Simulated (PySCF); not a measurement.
Excitations are Tamm–Dancoff values on a coarser integration grid. The basis has no diffuse functions, so Rydberg states are missing or too high.

**CHBO2, SMILES `OC1=BO1` (charge 0, multiplicity 1)**

Computed with ωB97X-D3(BJ)/def2-TZVP // B3LYP-D3(BJ)/def2-TZVP run with PySCF.

- HOMO: -8.52 eV
- dipole moment: 0.984 e·Å
- LUMO: 0.43 eV
- HOMO–LUMO gap: 8.95 eV
- S1 excitation (TDA): 3.04 eV
- S1 oscillator strength: 0.012
- brightest of the four lowest singlets (TDA): 5.12 eV
- T1 excitation (TDA): 1.85 eV
- S1–T1 gap (TDA): 1.20 eV
- vertical ionisation energy (Delta-SCF): 8.65 eV
- total energy: -214.0131 Ha
- cost: around 60 core-seconds (rough)

Bond lengths (Å): O1–C2 1.300, O1–H5 0.969, C2–B3 1.666, C2–O4 1.272, B3–O4 1.509. Bond angles (°): C2–O1–H5 109.4, O1–C2–B3 178.2, O1–C2–O4 118.1, B3–C2–O4 60.1, C2–B3–O4 46.9, C2–O4–B3 73.0.
